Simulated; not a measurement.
Species: the neptunium ion Np4+. Configuration: [Hg] 5f3 6p5.75 6f0.25 (fractional occupations, a model configuration). All-electron calculation, Dirac Kohn-Sham, PBE, spin-unpolarised, spherical densities, finite nucleus; open shells are shared between the two j in proportion to 2j + 1; Fermi nuclear charge, rms radius 5.7436 fm. Program: a radial shooting solver on a logarithmic mesh with Libxc functionals.

X-ray form factor f0, the Fourier transform of the density (f0(0) = 89):

sin(theta)/lambda (1/angstrom),f0 (electrons)
0.05,88.091
0.1,85.609
0.15,82.062
0.2,77.938
0.25,73.643
0.3,69.476
0.4,62.085
0.5,55.985
0.6,50.826
0.8,42.411
1,35.948
1.25,29.732
1.5,24.809
2,18.033

Time and hardware: the run behind this took 0.32 s (wall time) on one thread (processor not recorded).
